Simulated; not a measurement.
Reactions of `[F][GeH3]`.

Program: an electronic-structure code. Geometries: PBE0-D4/def2-TZVP. ΔE: electronic, gas phase. CCSD(T)/CBS adds triple-zeta CCSD(T) − MP2 to the extrapolated MP2 energy (def2 sets, frozen cores). This one scheme is used for every species, atoms too. Open shells (•) are unrestricted, without spin–orbit coupling. Spin–orbit coupling would lower the free atoms: a little for Cl, F. For As, Ge outer-core shells are correlated without core-valence functions, so the limit isn't a true one: a few kJ/mol of doubt a bond, and 10 to 20 or more in all where bonds break to atoms. Scalar relativity is left out up to krypton. Each species was taken in one conformer, which may not be the lowest.

| reaction | CCSD(T)/CBS(def2) (kJ/mol) |
| --- | --- |
| `[F][GeH3]` + `O=C([SiH3])[AsH2]` → `O=[C]([SiH3])[GeH2][F]` + arsine | 4 |
| `[F][GeH3]` + `BO[SiH2]N` → `BO[SiH2][GeH2][F]` + NH₃ | 62 |
| `[F][GeH3]` + Cl• → `[F][GeH2]`• + HCl | -64 |
| `[F][GeH3]` + `BO[SiH3]` → `BO[SiH2][GeH3]` + H–F | 34 |
| `[F][GeH3]` → F• + `[GeH3]`• | 546 |
| `[F][GeH3]` + `OCBCl` → `ClBC[O][GeH3]` + H–F | ? |
| `[F][GeH3]` → `[F][GeH2]`• + H• | 387 |
| `[F][GeH3]` + `C=C[SiH2]S` → `C=C[SiH2][S][GeH3]` + H–F | ? |
| `[F][GeH3]` → H–F + `[GeH2]` | ? |
| `[F][GeH3]` + F• → `[F][GeH2]`• + H–F | -209 |

Fill in the missing values. (An estimate is asked.)

Computed: `[F][GeH3]` + `OCBCl` → `ClBC[O][GeH3]` + H–F: +34.5 kJ/mol; `[F][GeH3]` + `C=C[SiH2]S` → `C=C[SiH2][S][GeH3]` + H–F: -5.2 kJ/mol; `[F][GeH3]` → H–F + `[GeH2]`: +217.0 kJ/mol.

Largest T1 diagnostic: 0.015, for `O=C([SiH3])[AsH2]`.

Wall-clock times of runs on species here (2 to 13 atoms): PBE0-D4/def2-TZVP vibrational analysis (13 runs), 1.2 s to 3.6 min each on 2 to 4 threads, plus one NVIDIA H100 GPU for one of the runs; PBE0-D4/def2-TZVP relaxation (18 runs), 0.65 s to 2.6 min each on 2 to 4 threads, plus one NVIDIA H100 GPU for one of the runs. They ran on various AMD EPYC, Arm Neoverse and Intel Xeon processors (where recorded). Some hosts and some GPUs were shared, so the times are rough. The program was a development build.
